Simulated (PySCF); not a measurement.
## NMR problem set

[PySCF 2.14.0 with density-fitted response routines: GIAO PBE0/pcSseg-1 shieldings; geometry from GFN2-xTB; fast rotation and ring inversion assumed for equivalent nuclei; single conformer; isolated molecule; non-relativistic Hamiltonian]

Chemical shifts δ = σref − σ; 1H (σref 31.72), 13C (σref 186.93) against TMS, all at this level. Where no couplings were computed, multiplicities follow the n + 1 count of equivalent neighbours, and m marks all less simple cases (inequivalent or close neighbours, rings, F or P nearby). Acid and N–H amide carbonyl carbons lie up to 10 ppm further downfield in solution (hydrogen bonding). Shifts are as computed. Against solution values, carbons near 30 ppm lie about +3 ppm off and those near 130 ppm about +5 ppm. Of 1211 compounds with measured shifts, 218 miss one by over three times the rms of a fit or turn the order of signals round; such compounds aren't used in these exercises. OH and NH positions are gas-phase values without hydrogen bonding to other molecules.

**Question.** C$_{6}$H$_{14}$O. 1H NMR (600 MHz, computed): δ 3.56 (s, 3H), 3.04 (s, 2H), 0.94 (s, 9H). 13C{1H} NMR (computed): δ 87.2 (CH2), 61.4 (CH3), 34.8 (C), 28.2 (CH3). Identify the compound.

**Answer.** `CC(COC)(C)C`. The formula gives 0 degrees of unsaturation. 4 carbon signals for 6 carbons: some carbons are equivalent by symmetry or fast rotation. Carbon types of the structure: 1 × C, 1 × CH2, 4 × CH3, which accounts for all hydrogens. δC 87.2: sp3 CH2 bonded to O; pulled downfield by the heteroatom. δC 61.4: methyl carbon bonded to O; deshielded by the electronegative neighbour. δH 3.04: hydrogen on an sp3 CH2 bonded to O; its carbon carries O, which withdraws density. δH 0.94: hydrogen on a methyl carbon; far from electronegative atoms and π systems.

The data come from this structure; uniqueness wasn't tested.

**Question.** C$_{6}$H$_{9}$NO. 1H NMR (300 MHz, computed): δ 8.18 (d, 1H), 5.99 (d, 1H), 5.40 (m, 1H), 4.38 (br, 1H), 2.99 (m, 1H), 2.07 (m, 1H), 1.95 (s, 3H). 13C{1H} NMR (computed): δ 159.6 (CH), 159.2 (C), 138.9 (CH), 45.8 (CH2), 44.9 (CH), 19.7 (CH3). Identify the compound.

**Answer.** `CC1=C[C@H](NC=O)C1`. The formula gives 3 degrees of unsaturation (1 ring in the answer). 6 carbon signals for 6 carbons: no two carbons are equivalent. Carbon types of the structure: 1 × C, 3 × CH, 1 × CH2, 1 × CH3, leaving 1 H on heteroatoms. δC 159.6: amide carbonyl carbon; it is a carbonyl in resonance with an O or N lone pair, the region of acids, esters and amides. δC 159.2: fully substituted alkene carbon; as expected for a trigonal carbon in a double bond. δC 138.9: alkene CH; as expected for a trigonal carbon in a double bond. δH 2.99, 2.07: hydrogen on an allylic sp3 CH2; allylic position.

This is the structure that produced the data.

Of two timed runs behind this (PBE0/pcSseg-1 NMR shielding; inputs of 17 to 21 atoms), the shorter took 28 s of wall time and the longer 29 s, on one thread of Intel Xeon Platinum 8488C (where recorded). Some hosts were shared, so the times are rough.
